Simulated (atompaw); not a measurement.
## Scattering properties, PAW (atompaw) potential for cerium

```
Element                 : Ce
Generator               : atompaw 4.2.0.5
Type                    : PAW
Functional              : PBE
Relativity              : scalar-relativistic
Frozen core             : [Kr] 4d10
Valence charge          : 12
Reference configuration : 4f1 5s2 5p6 5d1 6s2 6p0
Partial waves           : 5s (bound); 6s (bound); 5p (bound); 6p (bound, empty); 5d (bound); 5d channel at 0.6 Ry; 4f (bound); 4f channel at -0.05 Ry
Local potential         : vpsmatchnc scheme with l = 4 at 1 Ry, radius 2.70 bohr
Core correction         : smooth core density matched at 2.55 bohr
Augmentation charge     : sinc compensation charge, radius 2.32 bohr; PAW radius 3.00 bohr; waves and projectors: bloechl
```

The phase is arctan(r·u′/u) with u = r·R(r), unwrapped; energies in Ry, scanned from -5 to 5 Ry. A pole is an energy at which the radial function vanishes at the test radius. The pseudo phase is shifted by a multiple of π to meet the all-electron one at the reference energy, and phase errors are pseudo minus all-electron; the curves can meet again beyond the range given. Levels narrower than the energy grid can be missing from the lists of poles.

**Question.** For each channel, where are the poles, and over which energies does the pseudopotential scatter like the atom?

**Answer.**

```csv
channel,radius (bohr),reference energy (Ry),"poles, all-electron","poles, pseudo",unbroken range about the reference energy with phases within 0.05 rad,phase error 1 Ry above the reference energy (rad)
s,3.01,-0.28,"-2.90, 2.76","-2.90, 0.53, 3.47",below 0.1,-2.277
p,3.01,-0.10,"-1.49, 3.98","-1.49, 3.04",below 1.0,-0.028
d,3.01,-0.22,0.58,0.58,below 2.7,-0.000
f,3.01,-0.40,"-0.34, 3.19","-0.34, 3.66",below 1.2,+0.002
```

Phases in the f channel:

| E (Ry) | all-electron | pseudo |
| --- | --- | --- |
| -5.00 | 1.429 | 1.429 |
| -4.76 | 1.425 | 1.426 |
| -4.52 | 1.422 | 1.422 |
| -4.28 | 1.418 | 1.419 |
| -4.04 | 1.414 | 1.415 |
| -3.80 | 1.410 | 1.410 |
| -3.56 | 1.405 | 1.406 |
| -3.32 | 1.400 | 1.400 |
| -3.08 | 1.394 | 1.395 |
| -2.84 | 1.388 | 1.388 |
| -2.60 | 1.381 | 1.381 |
| -2.36 | 1.373 | 1.373 |
| -2.12 | 1.364 | 1.364 |
| -1.88 | 1.353 | 1.353 |
| -1.64 | 1.340 | 1.340 |
| -1.40 | 1.324 | 1.324 |
| -1.16 | 1.303 | 1.303 |
| -0.92 | 1.272 | 1.272 |
| -0.68 | 1.206 | 1.207 |
| -0.44 | 0.222 | 0.222 |
| -0.20 | -1.781 | -1.781 |
| 0.04 | -1.875 | -1.875 |
| 0.28 | -1.945 | -1.944 |
| 0.52 | -2.031 | -2.030 |
| 0.76 | -2.162 | -2.157 |
| 1.00 | -2.395 | -2.378 |
| 1.24 | -2.858 | -2.802 |
| 1.48 | -3.567 | -3.465 |
| 1.72 | -4.079 | -3.994 |
| 1.96 | -4.337 | -4.273 |
| 2.20 | -4.477 | -4.424 |
| 2.44 | -4.564 | -4.516 |
| 2.68 | -4.624 | -4.578 |
| 2.92 | -4.670 | -4.623 |
| 3.16 | -4.708 | -4.658 |
| 3.40 | -4.741 | -4.687 |
| 3.64 | -4.772 | -4.711 |
| 3.88 | -4.803 | -4.732 |
| 4.12 | -4.837 | -4.752 |
| 4.36 | -4.877 | -4.770 |
| 4.60 | -4.926 | -4.788 |
| 4.84 | -4.995 | -4.806 |

Time and hardware: the atompaw run behind this took 8.4 s of wall time on one thread (processor not recorded).
